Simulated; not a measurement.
Consider the formal exchange of groups at a B–Si bond: `CB[SiH2]O` + `C=CF` → `C=C(F)BC` + `O[SiH3]`.

Isolated molecules relaxed with PBE0-D4/def2-TZVP; ΔE leaves out vibrations. CCSD(T)/CBS adds triple-zeta CCSD(T) − MP2 to the extrapolated MP2 energy (def2 sets, frozen cores). One conformer a species, not always the lowest.

| species | HF/def2-QZVPP energy (Eh) |
| --- | --- |
| `CB[SiH2]O` | -430.53347 |
| `C=CF` | -176.97068 |
| `C=C(F)BC` | -241.30214 |
| `O[SiH3]` | -366.22391 |

Task: Work out ΔE.

Result: ΔE = (-241.30214) + (-366.22391) − (-430.53347) − (-176.97068) = -0.02190 Eh = -57.5 kJ/mol. CCSD(T)/CBS gives -53.2 kJ/mol.

Largest T1 diagnostic among the species: 0.012.

Leaving LDA and LC-ωPBE aside and taking each functional with its dispersion term where it has one, the values, not all of them listed here, spread over 10.1 kJ/mol, from B2PLYP to PBE-D4. LDA lies −5.4 kJ/mol from PBE without D4. From BLYP to BHLYP (50 % exact exchange), in def2-TZVPP and without D4, ΔE moves by −4.4 kJ/mol.

Wall-clock times of runs on species here: PBE0-D4/def2-TZVP vibrational analysis (4 runs), 22 s to 2.7 min each. They ran on 2 to 4 threads of Arm Neoverse V2 or Intel Xeon 6975P-C (where recorded). Some shared hosts; development build.
